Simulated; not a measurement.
Someone proposes this structure and relaxes it. [GeH3]−, start shape: trigonal planar.

```xyz
4

Ge     0.0000     0.0000     0.0000
H      1.5504     0.0000     0.0000
H     -0.7752     1.3427     0.0000
H     -0.7752    -1.3427     0.0000
```
Charge -1, spin multiplicity 1.

The numbers are results of Hartree-Fock/def2-TZVPD, restricted as run, not measurements.

After 3 energy evaluations the energy has fallen by 0.34 kcal/mol and the intended bonds are there, in a shape that is trigonal planar. The end point (D3h): first-order saddle, 1143i cm⁻¹. The lowest imaginary mode moves mainly H2, H3, H4. The symmetry of the start probably held the run here.
Displaced along the imaginary mode, the structure relaxes by a further 38.7 kcal/mol and now the bonds are those of the previous point, in a shape that is pyramidal, angles summing to 284° (now against before: Ge–H 1.61 against 1.53 Å; sorted bond angles differing by up to 25°). The end point (C3v): minimum.

Final distances Ge1–H2 1.613 Å, Ge1–H3 1.613 Å, Ge1–H4 1.613 Å; angles at Ge1 95, 95, 95°.

Bonds are judged by distance (1.2 times the sum of covalent radii, 1.32 for bridging hydrogen, 1.5 where pieces are held stiffly; atoms across a flat four-ring of two O, N, S or halogen bridges, and doubly bridged s-block atoms, are not joined).
